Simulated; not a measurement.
Problem. These are the eigenvalues of the occupied orbitals of an atom or ion with whole-number occupations (hartree). Method: non-relativistic Kohn-Sham, exchange-only PBE, spin-polarised, spherical densities, point nucleus; computed with a radial shooting solver on a logarithmic mesh with Libxc functionals.

1s up: -3207.960
1s down: -3207.957
2s up: -547.9408
2s down: -547.9397
2p up: -528.7519
2p down: -528.7498
3s up: -134.5023
3s down: -134.5008
3p up: -125.2669
3p down: -125.2650
3d up: -108.0219
3d down: -108.0200
4s up: -32.34191
4s down: -32.33879
4p up: -28.20174
4p down: -28.19837
4d up: -20.52411
4d down: -20.52055
4f up: -10.01064
4f down: -10.00686
5s up: -6.96083
5s down: -6.95142
5p up: -5.47637
5p down: -5.46603
5d up: -2.97470
5d down: -2.95627
6s up: -1.63402
6s down: -1.52903
6p up: -1.25577

Which element is it, and in what charge state? The configuration may be excited. Open shells, if any, are filled with parallel spins first.

Solution. Z = 86, radon, charge +3: Rn3+ in [Hg] 6p3. The list shows which subshells hold electrons but not how many an open one holds; the 1s level, -3208 hartree, gives Z - s = 80.1 by -(Z - s)^2/2, which with screening narrows Z to a few neighbours, and the depths of the outer levels then fix element, charge and occupations together.

Run time: the calculation behind this took 0.47 s of wall time on one thread (processor not recorded).
